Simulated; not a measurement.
Species: I. Configuration: [Kr] 4d9 5s2 5p5 4f1 (not the ground configuration). All-electron calculation, Dirac Kohn-Sham, LDA (Slater exchange, Perdew-Wang correlation), spin-unpolarised, spherical densities, point nucleus; open shells fill j = l - 1/2 first. Program: a radial shooting solver on a logarithmic mesh with Libxc functionals.

Spin-orbit splittings of the eigenvalues, e(l+1/2) - e(l-1/2), with zeta = 2 splitting/(2l+1) and mean radii in bohr:

shell  occ.  splitting (eV)  zeta (eV)  <r> j=l-1/2  <r> j=l+1/2
2p        6           298.3      198.9      0.09851       0.1042
3p        6           56.15      37.43       0.3043       0.3159
3d       10           11.83      4.730       0.2865       0.2902
4p        6           11.22      7.480       0.7674       0.7953
4d        9           1.797     0.7186       0.8975       0.9082
4f        1       9.468e-06  2.705e-06        17.38        17.38
5p        5           1.325     0.8834        2.161        2.254
5d        0         0.07208    0.02883        4.029        4.098
5f        0      0.00001304  3.726e-06        30.41        30.41
6p        0          0.1087    0.07245        7.216        7.611

Timing: the run behind this took 0.17 s of wall time on one thread (processor not recorded).
